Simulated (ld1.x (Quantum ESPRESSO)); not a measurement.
Wu–Cohen ultrasoft dataset for gold, fully relativistic all-electron reference.

ld1.x (Quantum ESPRESSO) 7.5 input, shortened:

```
&input
   title='Au', zed=79., rel=2, dft='WC', iswitch=3,
   config='[Xe] 4f14 5d10 6s0.5 6p0.5', rel_dist='average'
 /
 &inputp
   pseudotype=3, tm=.true., lloc=-1, rcloc=2.70,
   nlcc=.true.
 /
6
6S  1  0   0.50   0.00  2.00  2.50  0.0
6S  1  0   0.00   0.25  2.00  2.50  0.0
6P  2  1   0.50   0.00  2.05  2.85  0.0
6P  2  1   0.00   0.60  2.05  2.85  0.0
5D  3  2  10.00   0.00  1.55  2.15  0.0
5D  3  2   0.00  -0.25  1.55  2.15  0.0
 &test
   configts(1)='5d10 6s0.5 6p0.5'
 /
```

Open shells are filled in proportion to 2j + 1 (rel_dist='average').

All-electron outer shells of the reference configuration (Wu–Cohen, scalar-relativistic, ld1.x):

```
shell  level (eV)  outermost node (bohr)  outermost maximum (bohr)
   4f      -82.36                      –                      0.37
   5p      -61.00                   0.52                      0.96
   5d       -8.05                   0.56                      1.21
   6s       -6.67                   1.11                      2.29
   6p       -1.26                   1.32                      3.42
```

**Question.** Estimate the cutoffs (Ry, on a coarse ladder) from which the occupation-weighted sum of valence levels, in a spherical-Bessel basis at the reference potential, stays within 10 and 1 mRy of its value at 400 Ry.

**Answer.** 25 Ry and 40 Ry.

**Question.** What does a ghost test show?

**Answer.** No extra level below or beside the all-electron valence levels (s, p1/2, p3/2, d3/2, d5/2, f tested).

**Question.** Is the overlap operator S = 1 + Σ q|β⟩⟨β| positive definite (Bessel basis up to 400 Ry)?

**Answer.** Yes: its lowest eigenvalue is 0.33 (s channel).

**Question.** Which valence shell sets the plane-wave cutoff?

**Answer.** 5d: its level needs 25 Ry to come within 1 mRy, against 6 Ry for 6s.

**Question.** Tests: 5d10 6s1 6p0; 5d10 6s0 6p0; 5d9 6s0 6p0; 5d7 6s0 6p0; 5d9 6s1 6p1; 5d9 6s2 6p0; 5d8 6s0 6p0. Which has the largest error in its energy relative to the reference configuration, and how large is it?

**Answer.** 5d7 6s0 6p0, with -539 meV (all-electron minus pseudo) on +109.78 eV.

The run behind this took 4.2 s on one thread (processor not recorded).
